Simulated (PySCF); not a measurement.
Isomers of C2H6O2Si. Theory: PySCF, PBE0-D3(BJ)/def2-SVP geometry optimisation, gas phase. One conformer each; no zero-point energy, no entropy. No frequencies were run at this level. Point groups hold within 0.08 Å.

Question: Order them by energy at this level, lowest first, and give relative energies in kcal/mol.
A. `[CH2:1]1[CH2:2][O:3][SiH2:4][O:5]1` with O5–C1–C2–O3 -35°, C1–C2–O3–Si4 26°, C2–O3–Si4–O5 -10°, O3–Si4–O5–C1 -11°
B. `[CH2:1]=[CH:2][O:3][SiH2:4][OH:5]` with C1–C2–O3–Si4 27°, C2–O3–Si4–O5 -68°, O3–Si4–O5–H 179°
C. `[OH:1][Si@H:2]1[CH2:3][CH2:4][O:5]1` with H–O1–Si2–C3 -50°
D. `[O:1]=[CH:2][O:3][CH2:4][SiH3:5]` with O1–C2–O3–C4 0°, C2–O3–C4–Si5 -1°

Answer: C (0.0), A (5.5), B (11.5), D (43.5).

As drawn, the lowest has a four-membered ring, an O–H bond and an Si–O bond, which the highest lacks; the highest has a C=O bond and a C(=O)–O unit, which the lowest lacks.

```tsv
SMILES	E (Eh)	E rel (kcal/mol)	dipole (D)	point group	A, B, C (MHz)
O[Si@H]1CCO1	-519.18631	0.0	2.23	C1	8109, 3370, 2879
C1CO[SiH2]O1	-519.17756	5.5	1.08	C2	6659, 4906, 3090
C=CO[SiH2]O	-519.16794	11.5	1.92	C1	7406, 2888, 2274
O=COC[SiH3]	-519.11694	43.5	1.98	Cs	6774, 3302, 2315
```

Run times: 4 timed runs behind this (PBE0-D3(BJ)/def2-SVP geometry optimisation; inputs of 11 atoms) took 26 to 52 s of wall time each, on one thread of Arm Neoverse N1 or Arm Neoverse V2 (where recorded). Some hosts were shared with other jobs.
